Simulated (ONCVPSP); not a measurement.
# Pseudopotentials across the periodic table

Generated with ld1.x 7.5 (TM, RRKJ, ultrasoft, PAW), atompaw 4.2 or ONCVPSP 4.0.1. The cutoff is in Ry: for ld1.x and atompaw files where the sum of valence levels is converged to 10 mRy in a Bessel basis, for ONCV files where the hardest occupied wave has 1 mHa per electron of residual kinetic energy. The error is the largest all-electron minus pseudo excitation energy over each file’s own test configurations (ionisations up to +4, promotions, holes and added fractions of an electron), all of which were solved. The labels leave out finer settings (local radius, basis sizes, second energies), which also bear on the numbers. Spin-polarised tests are not counted. The rows are a selection from randomly drawn settings: files with unsolved tests, undetermined cutoffs or missed reference levels are left out.

A true bound ghost makes a file unfit for plane-wave use even where its test errors are small: the radial tests pick states by their node count and pass the ghost by.

```tsv
element	potential	cutoff (Ry)	largest error (meV)	bound ghosts
F	ONCV, PBE, scalar-relativistic, rc 0.75/1.25 (sp), local smoothed, core correction yes, reference 2s2 2p4, qcut 10.7/9, projectors 1/2	102	+542	none
Cs	ONCV, PBE, scalar-relativistic, rc 3.54/2.50/2.50 (spd), local d, core correction yes, reference 5s2 5p6 6s1, qcut 4.7/5.9/3.6, projectors 2/2/0	19	-264	none
La	ONCV, PBE, scalar-relativistic, rc 1.70/2.15/2.35/1.85 (spdf), local smoothed, core correction yes, reference 5s2 5p6 5d1, qcut 3.7/7.4/4.2/5.8, projectors 3/2/2/2	119	-2.1	none
Fr	ONCV, BLYP, scalar-relativistic, rc 4.00/2.10/4.30 (spd), local smoothed, core correction yes, reference 6p6 7s1, qcut 1.4/3.6/2.4, projectors 1/2/2	36	-16	s, d
U	ONCV, LDA (Perdew-Wang 92), scalar-relativistic, rc 2.75/2.70/4.00/1.55 (spdf), local f, core correction yes, reference 5f3 6s2 6p6 6d1.5 7s1.5, qcut 4.4/5.8/4.6/10.4, projectors 3/1/2/0	86	-48	s, p
```

(1) Fill in the row for Ti: ONCV, PBE, scalar-relativistic, rc 2.90/1.50/2.40 (spd), local smoothed, core correction yes, reference 3p6 3d2 4s1.75 4p0.25, qcut 2.5/11.4/7.9, projectors 2/2/3.

(2) Fill in the row for Xe: ONCV, PBE, scalar-relativistic, rc 1.65/1.70/1.50 (spd), local smoothed, core correction no, reference 5s2 5p4, qcut 3.8/4.5/6.4, projectors 2/2/2.

Results:

(1) cutoff 40 Ry, largest error +18 meV, bound ghosts: none.

(2) cutoff 50 Ry, largest error -14 meV, bound ghosts: d.

Timing: 7 timed runs behind this took 2.4 to 8 s of wall time each (median 4.7 s), on one thread (processor not recorded).
